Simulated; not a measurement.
Cl$_{2}$H$_{4}$OSi$_{2}$ (`O[Si]([SiH3])(Cl)Cl`). Total charge 0; spin multiplicity 1.

```xyz
9

O     1.8529   -0.2642    0.5125
Si    0.2588   -0.5928    0.5076
Si   -0.8276    0.9365   -0.8724
Cl   -0.0629   -2.5156   -0.1437
Cl   -0.4851   -0.5011    2.4216
H     2.4406   -0.8091    1.0411
H    -2.2769    0.6157   -0.8626
H    -0.2915    0.8207   -2.2522
H    -0.6084    2.3098   -0.3519
```

Task: What are the harmonic wavenumbers in cm⁻¹ at PBE0-D4/def2-TZVP (finite differences of forces, unscaled)? (An estimate is asked.)

Result: the program gave: 96, 98, 121, 185, 189, 241, 296, 399, 503, 516, 562, 586, 817, 864, 930, 933, 952, 2229, 2245, 2247, 3897.

Task: Is this a minimum?

Result: Yes, all 21 modes are real.

Task: Give the ideal-gas thermochemistry at 298.15 K and 1 bar (rigid rotor, harmonic oscillator; point group Cs, symmetry number 1).

Result: Zero-point energy 113.1 kJ/mol; H(298) − E = 137.8 kJ/mol; entropy 383.5 J/(mol·K), of which translation 171.1, rotation 121.2, vibration 91.3; G(298) − E = 23.4 kJ/mol. Modes under 100 cm⁻¹ are hindered rotations or soft bends, so the harmonic entropy is rough.

Wall-clock times of runs on this molecule (9 atoms): PBE0-D4/def2-TZVP relaxation, 23 s; PBE0-D4/def2-TZVP vibrational analysis, 1.8 min. They ran on 4 threads of Intel Xeon at 2.6 GHz. The hosts were shared, and the program was a development build.
